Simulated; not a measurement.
Reactions of C2H8BNSi, SMILES `BN[SiH2]C=C`.

Isolated molecules relaxed with PBE0-D4/def2-TZVP; ΔE leaves out vibrations. CCSD(T)/CBS is the MP2 limit (def2-TZVPP, def2-QZVPP) plus CCSD(T) − MP2 in def2-TZVPP, frozen cores. This one scheme is used for every species, atoms too. Functionals use def2-TZVPP. No spin–orbit coupling; open shells (•) take unrestricted orbitals. Spin–orbit coupling would lower the free atoms: a little for B, C, Si. Bonds to Ge are less sure, by a few kJ/mol each and by 10 to 20 or more in all where they break to atoms, as the def2 sets lack core-valence functions. Scalar relativity is left out up to krypton. One conformer a species, not always the lowest.

```json
{"reaction": "`BN[SiH2]C=C` → `C=C([SiH3])BN`", "r2SCAN-D4 (kJ/mol)": "21", "PBE-D4 (kJ/mol)": "14"}
{"reaction": "`BN[SiH2]C=C` + H–F → `BN[SiH2]F` + `C=C`", "r2SCAN-D4 (kJ/mol)": "-145", "PBE-D4 (kJ/mol)": "-130"}
{"reaction": "`BN[SiH2]C=C` + H₂O → `C=C[SiH2]O` + `BN`", "r2SCAN-D4 (kJ/mol)": "-51", "PBE-D4 (kJ/mol)": "-46"}
{"reaction": "`BN[SiH2]C=C` + `O[Si](O)(O)S` → `BN[SiH3]` + `C=CS[Si](O)(O)O`", "r2SCAN-D4 (kJ/mol)": "43", "PBE-D4 (kJ/mol)": "38"}
{"reaction": "`BN[SiH2]C=C` + GeH₄ → `C=C[SiH2][GeH3]` + `BN`", "r2SCAN-D4 (kJ/mol)": "22", "PBE-D4 (kJ/mol)": "11"}
{"reaction": "`BN[SiH2]C=C` + `CO[SiH2][SiH2]Cl` → `BN[SiH2]OC` + `C=C[SiH2][SiH2]Cl`", "r2SCAN-D4 (kJ/mol)": "-19", "PBE-D4 (kJ/mol)": "-18"}
{"reaction": "`BN[SiH2]C=C` + `[SiH3][CH]1[NH][AlH]1` → `B[SiH2][CH]1[NH][AlH]1` + `C=C[SiH2]N`", "r2SCAN-D4 (kJ/mol)": "166", "PBE-D4 (kJ/mol)": "161"}
{"reaction": "`BN[SiH2]C=C` + CH₃OH → `BN[SiH2]OC` + `C=C`", "r2SCAN-D4 (kJ/mol)": "-98", "PBE-D4 (kJ/mol)": "-87"}
{"reaction": "`BN[SiH2]C=C` + `CNCN` → `BN[SiH2]NC` + `C=CCN`", "r2SCAN-D4 (kJ/mol)": "-68", "PBE-D4 (kJ/mol)": "-63"}
{"reaction": "`BN[SiH2]C=C` → B• + 2 C• + 8 H• + N• + Si•", "r2SCAN-D4 (kJ/mol)": "4910", "PBE-D4 (kJ/mol)": "4973"}
```

Task: Give the CCSD(T)/CBS values in the same order. (Estimate.)

Result: The calculation gave: 28, -141, -42, 50, 28, -17, 169, -98, -71, 4899 kJ/mol.

Largest T1 diagnostic: 0.015, for `B[SiH2][CH]1[NH][AlH]1`.

Wall times of runs on species here (2 to 14 atoms): PBE-D4/def2-TZVPP single point (23 runs), 0.2 to 6 s each on 2 to 4 threads, plus one NVIDIA H100 GPU for one of the runs; r2SCAN-D4/def2-TZVPP single point (23 runs), 0.45 to 12 s each on 2 to 4 threads, plus one NVIDIA H100 GPU for one of the runs; MP2/def2-QZVPP single point (17 runs), 4.6 to 51 s each on 2 to 4 threads, plus one NVIDIA H100 GPU for one of the runs; CCSD(T)/def2-TZVPP single point (23 runs), 0.25 s to 8.4 min each on 2 to 4 threads, plus one NVIDIA H100 GPU for one of the runs. They ran on various AMD EPYC, Arm Neoverse and Intel Xeon processors (where recorded). Some hosts and some GPUs were shared, and the program was a development build.
